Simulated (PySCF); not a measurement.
Lowest empty level (eV) of eight compounds of closed-shell metals: PBE beside B3LYP, computed with PySCF for isolated molecules in the bases named; differences from unrounded values. The eight are the first of their class met in an unordered collection, after screening for sound electronic states; none was chosen by its value. Each molecule has one DFT geometry for both levels.

```
molecule                                                                                                                                             basis  B3LYP         PBE  difference
----------------------------------------------------------------------------------------------------------------------------------------------  ----------  -----  ----------  ----------
Al(H)(Me)2(NH3) (C2H10AlN), SMILES N.[CH3][AlH][CH3] (of its parts, which are bonded in the computed structure), neutral, multiplicity 1         def2-TZVP  -0.51       -0.97       -0.45
GaHBr2, SMILES [Br][GaH][Br]                                                                                                                    def2-TZVPD  -2.13       -2.64       -0.51
Al(Cl)(OH)2(NH3) (AlClH₅NO₂), SMILES N.[OH][Al]([OH])[Cl] (of its parts, which are bonded in the computed structure), neutral, multiplicity 1    def2-TZVP  -0.43  (withheld)  (withheld)
Al(Cl)2(Me)(OH2) (CH5AlCl2O), SMILES O.[CH3][Al]([Cl])[Cl] (of its parts, which are bonded in the computed structure), neutral, multiplicity 1   def2-TZVP  -0.81       -1.31       -0.50
Ga(H)2(Me)(NH3) (CH8GaN), SMILES N.[CH3][GaH2] (of its parts, which are bonded in the computed structure), neutral, multiplicity 1              def2-TZVPD  -0.88       -1.28       -0.40
Al(CF3)(OH)2 (CH2AlF3O2), SMILES [OH][Al]([OH])[C](F)(F)F                                                                                        def2-TZVP  -1.07  (withheld)  (withheld)
Ga(F)(Cl)(Et) (C₂H₅ClFGa), SMILES C[CH2][Ga]([F])[Cl]                                                                                            def2-TZVP  -1.26  (withheld)  (withheld)
Ga(H)2(nPr) (C₃H₉Ga), SMILES CC[CH2][GaH2]                                                                                                       def2-TZVP  -1.67       -2.19       -0.52
```

Complete the blanks. (Estimate from the structure and the level; the computed values follow.)


- Ga(F)(Cl)(Et) (C₂H₅ClFGa), SMILES C[CH2][Ga]([F])[Cl], PBE: -1.76
- Ga(F)(Cl)(Et) (C₂H₅ClFGa), SMILES C[CH2][Ga]([F])[Cl], difference: -0.50
- Al(CF3)(OH)2 (CH2AlF3O2), SMILES [OH][Al]([OH])[C](F)(F)F, PBE: -1.53
- Al(CF3)(OH)2 (CH2AlF3O2), SMILES [OH][Al]([OH])[C](F)(F)F, difference: -0.46
- Al(Cl)(OH)2(NH3) (AlClH₅NO₂), SMILES N.[OH][Al]([OH])[Cl] (of its parts, which are bonded in the computed structure), neutral, multiplicity 1, PBE: -0.90
- Al(Cl)(OH)2(NH3) (AlClH₅NO₂), SMILES N.[OH][Al]([OH])[Cl] (of its parts, which are bonded in the computed structure), neutral, multiplicity 1, difference: -0.48

PBE lies below B3LYP in 8 and above it in 0 of the eight; the mean signed difference is -0.48 and the largest -0.52 eV.
